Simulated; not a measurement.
`C[NH][SnH]([F])[O]C` → `C[NH][SnH2][F]` + `C=O`  (β-hydride elimination)

Computed with an electronic-structure code on PBE0-D4/def2-TZVP structures; ΔE is electronic, products minus reactants. CCSD(T)/CBS adds triple-zeta CCSD(T) − MP2 to the extrapolated MP2 energy (def2 sets, frozen cores). This one scheme is used for every species. DFT in def2-TZVPP. B3LYP here is the variant with VWN-RPA as its local correlation; programs differ in this. Elements past krypton have def2 core potentials. For Sn outer-core shells are correlated without core-valence functions, which leaves a few kJ/mol of doubt a bond. One conformer a species, not always the lowest.

CCSD(T)/CBS gives +32.1 kcal/mol.

Question: Another level gave +28.8 kcal/mol. Which?
A. PBE0-D4/def2-TZVPP
B. SCS-MP2/def2-TZVPP
C. B3LYP/def2-TZVPP
D. HF/def2-TZVPP

Answer: B. SCS-MP2/def2-TZVPP 28.8, PBE0-D4 31.7, B3LYP 25.4, HF/def2-TZVPP 23.4 kcal/mol.

Largest T1 diagnostic among the species: 0.015.

The D4 term adds +3.2 kcal/mol with B3LYP and +1.8 kcal/mol with PBE0; it sums over pairs of atoms, weighted by their polarisabilities, and B3LYP, whose exchange is more repulsive, gets the larger term. In def2-TZVPP, CCSD(T) changes the Hartree–Fock value by +5.8 kcal/mol (the triples alone add +0.5 kcal/mol) and MP2 changes it by +8.1 kcal/mol.

CCSD(T)/CBS has its own doubt, a few kJ/mol and more with outer-core shells, so smaller differences from it don't rank the levels.

Wall-clock times of runs on species here (4 to 14 atoms): PBE0-D4/def2-TZVPP single point (3 runs), 0.35 to 2.5 s each on 2 to 4 threads, plus one NVIDIA H100 GPU for one of the runs; PBE0-D4/def2-TZVP vibrational analysis (2 runs), 4 to 94 s each on 2 to 4 threads. They ran on AMD EPYC 7B13 or AMD EPYC 7R13 (where recorded). Some hosts and some GPUs were shared, so the times are rough. The program was a development build.
